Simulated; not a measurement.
## Molecular dynamics of Cl3GeH

Input file:

```yaml
crystal:
  periodic: [false, false, false]
  atoms:
    - { symbol: Ge, position_ang: [-0.003537, -0.006999, -0.002469] }
    - { symbol: Cl, position_ang: [0.013603, 0.02326, 2.132797] }
    - { symbol: Cl, position_ang: [2.015537, 0.023344, -0.697433] }
    - { symbol: Cl, position_ang: [-0.986761, 1.756555, -0.697836] }
    - { symbol: H, position_ang: [-0.720942, -1.24946, -0.50986] }
basis:
  gaussian: { orbitals: def2-SVP }
hamiltonian:
  xc: cam_b3lyp
md:
  timestep: 1.0
  n_steps: 150
  ensemble: nve
  temperature: 1500.0
  initial_velocities: maxwell_boltzmann
  seed: 157940
```

Command:

```bash
$ dft run input.yaml --threads 2 --pin off --max-ram 3072MiB --backend cpu --events-out ev --progress --plain --runs-dir out
```

It starts from a relaxed structure.

Output, in part (one step line in 6, the closing report, with atoms numbered from 0):

```
md step     0: t =     0.00 fs  T =  1500.0 K  F+E_penalty+E_count = -94091.20826843 eV  E_kin = 0.581670 eV  conserved = -94090.62659843 eV  (24 SCF iters)
md step     6: t =     6.00 fs  T =  1108.7 K  F+E_penalty+E_count = -94091.05595541 eV  E_kin = 0.429923 eV  conserved = -94090.62603244 eV  (27 SCF iters)
md step    12: t =    12.00 fs  T =   671.2 K  F+E_penalty+E_count = -94090.88574685 eV  E_kin = 0.260261 eV  conserved = -94090.62548552 eV  (27 SCF iters)
md step    18: t =    18.00 fs  T =   895.6 K  F+E_penalty+E_count = -94090.97354243 eV  E_kin = 0.347294 eV  conserved = -94090.62624881 eV  (27 SCF iters)
md step    24: t =    24.00 fs  T =   992.7 K  F+E_penalty+E_count = -94091.01127005 eV  E_kin = 0.384959 eV  conserved = -94090.62631061 eV  (26 SCF iters)
md step    30: t =    30.00 fs  T =   676.6 K  F+E_penalty+E_count = -94090.88810634 eV  E_kin = 0.262364 eV  conserved = -94090.62574204 eV  (27 SCF iters)
md step    36: t =    36.00 fs  T =   622.5 K  F+E_penalty+E_count = -94090.86727734 eV  E_kin = 0.241380 eV  conserved = -94090.62589759 eV  (25 SCF iters)
md step    42: t =    42.00 fs  T =   831.9 K  F+E_penalty+E_count = -94090.94906712 eV  E_kin = 0.322598 eV  conserved = -94090.62646909 eV  (27 SCF iters)
md step    48: t =    48.00 fs  T =   541.3 K  F+E_penalty+E_count = -94090.83605788 eV  E_kin = 0.209922 eV  conserved = -94090.62613594 eV  (29 SCF iters)
md step    54: t =    54.00 fs  T =    48.3 K  F+E_penalty+E_count = -94090.64412005 eV  E_kin = 0.018721 eV  conserved = -94090.62539860 eV  (26 SCF iters)
md step    60: t =    60.00 fs  T =   224.4 K  F+E_penalty+E_count = -94090.71270523 eV  E_kin = 0.087001 eV  conserved = -94090.62570384 eV  (28 SCF iters)
md step    66: t =    66.00 fs  T =   648.3 K  F+E_penalty+E_count = -94090.87782414 eV  E_kin = 0.251392 eV  conserved = -94090.62643260 eV  (28 SCF iters)
md step    72: t =    72.00 fs  T =   619.6 K  F+E_penalty+E_count = -94090.86657734 eV  E_kin = 0.240268 eV  conserved = -94090.62630973 eV  (26 SCF iters)
md step    78: t =    78.00 fs  T =   448.5 K  F+E_penalty+E_count = -94090.79945396 eV  E_kin = 0.173928 eV  conserved = -94090.62552615 eV  (28 SCF iters)
md step    84: t =    84.00 fs  T =   773.7 K  F+E_penalty+E_count = -94090.92611885 eV  E_kin = 0.300035 eV  conserved = -94090.62608343 eV  (27 SCF iters)
md step    90: t =    90.00 fs  T =   946.9 K  F+E_penalty+E_count = -94090.99371454 eV  E_kin = 0.367181 eV  conserved = -94090.62653347 eV  (26 SCF iters)
md step    96: t =    96.00 fs  T =   570.4 K  F+E_penalty+E_count = -94090.84675656 eV  E_kin = 0.221202 eV  conserved = -94090.62555499 eV  (26 SCF iters)
md step   102: t =   102.00 fs  T =   711.5 K  F+E_penalty+E_count = -94090.90153482 eV  E_kin = 0.275891 eV  conserved = -94090.62564413 eV  (27 SCF iters)
md step   108: t =   108.00 fs  T =  1302.7 K  F+E_penalty+E_count = -94091.13174157 eV  E_kin = 0.505149 eV  conserved = -94090.62659302 eV  (27 SCF iters)
md step   114: t =   114.00 fs  T =  1294.0 K  F+E_penalty+E_count = -94091.12802820 eV  E_kin = 0.501771 eV  conserved = -94090.62625670 eV  (25 SCF iters)
md step   120: t =   120.00 fs  T =   912.8 K  F+E_penalty+E_count = -94090.97955138 eV  E_kin = 0.353970 eV  conserved = -94090.62558133 eV  (27 SCF iters)
md step   126: t =   126.00 fs  T =   885.3 K  F+E_penalty+E_count = -94090.96922443 eV  E_kin = 0.343318 eV  conserved = -94090.62590675 eV  (28 SCF iters)
md step   132: t =   132.00 fs  T =  1042.0 K  F+E_penalty+E_count = -94091.03035730 eV  E_kin = 0.404052 eV  conserved = -94090.62630483 eV  (27 SCF iters)
md step   138: t =   138.00 fs  T =   867.9 K  F+E_penalty+E_count = -94090.96259328 eV  E_kin = 0.336565 eV  conserved = -94090.62602805 eV  (26 SCF iters)
md step   144: t =   144.00 fs  T =   593.7 K  F+E_penalty+E_count = -94090.85581144 eV  E_kin = 0.230210 eV  conserved = -94090.62560145 eV  (27 SCF iters)
md step   150: t =   150.00 fs  T =   718.2 K  F+E_penalty+E_count = -94090.90431526 eV  E_kin = 0.278492 eV  conserved = -94090.62582297 eV  (25 SCF iters)
Total energy: -94090.90442268 eV, -3457.7769604277 hartree
Atom 0 at    -0.026547    -0.036499     0.065692 Å, force     1.095385     0.752900    -0.144806 eV/Å
Atom 1 at    -0.015377    -0.040392     2.242414 Å, force    -0.029847     0.264520    -0.754974 eV/Å
Atom 2 at     1.952825     0.133781    -0.820112 Å, force    -0.126385    -0.140617     0.497999 eV/Å
Atom 3 at    -0.856706     1.775642    -0.829475 Å, force    -0.266678    -0.847618     0.605404 eV/Å
Atom 4 at    -0.412198    -1.440563    -0.332145 Å, force    -0.672475    -0.029184    -0.203623 eV/Å
Dipole moment:    -0.265579    -0.277067    -0.028802 e Å
```

The run went to its last step. The conserved energy stayed within 0.26 meV per atom of its start (net change 0.16 meV per atom), so the integration is sound. Over the second half the temperature averaged 0.57 of the 1500 K drawn at the start: a run that starts near a minimum puts about half its kinetic energy into the potential. A run of 0.15 ps of so small a system gives no equilibrium averages.

The same pairs are bonded in the first frame and the last. Pairs count as bonded within 1.25 times the sum of covalent radii (0.12 Å more for H–H).

Last frame:

```xyz
5
Properties=species:S:1:pos:R:3
Ge -0.026 -0.036 0.066
Cl -0.015 -0.040 2.242
Cl 1.953 0.134 -0.820
Cl -0.857 1.776 -0.830
H -0.412 -1.441 -0.332
```

The run took 6.6 min on 2 threads of Arm Neoverse V1, on a shared host, peak memory 0.24 GiB.
